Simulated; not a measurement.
All-electron atom: Md XI in [Rn] 5f2 6d1 7s2 (not the ground configuration). Calculated with a radial shooting solver on a logarithmic mesh with Libxc functionals: scalar-relativistic Kohn-Sham, PBE, spin-polarised, spherical densities, finite nucleus; open shells are filled with parallel spins first (spin-orbit coupling, left out, can overturn this in heavy ions); Fermi nuclear charge, rms radius 5.89 fm (estimated from 0.836 A^(1/3) + 0.57 fm).

Normalised radial functions P(r) = r R(r), r in bohr:

```
   r/bohr * 7s up (the largest magnitude, 0.882, reaches the edge; | marks zero)
0.0004969                             |*
0.0006681                             | *
0.0009054                             | *
 0.001217                             | *
 0.001637                             |  *
   0.0022                             |  *
 0.002982                             |  *
 0.004009                             |  *
  0.00539                             |  *
 0.007247                             |  *
 0.009822                             |*
  0.01321                             *
  0.01775                           * |
  0.02406                         *   |
  0.03235                        *    |
  0.04349                          *  |
  0.05848                             |*
  0.07925                             |     *
   0.1066                             |     *
   0.1433                            *|
   0.1926                     *       |
    0.261                       *     |
   0.3509                             |      *
   0.4718                             |           *
   0.6344                          *  |
   0.8597            *                |
    1.156                        *    |
    1.554                             |                   *
    2.106                             |                          *
    2.832                             |            *
    3.807                             |  *
    5.119                             *
```

7s up: eigenvalue -115.63 eV, 6 radial nodes at r = 0.0128, 0.0541, 0.139, 0.300, 0.607, 1.23 bohr, <r> = 1.95 bohr, 90 % of the charge inside 2.68 bohr.

Timing: the calculation behind this took 0.5 s on one thread (processor not recorded).
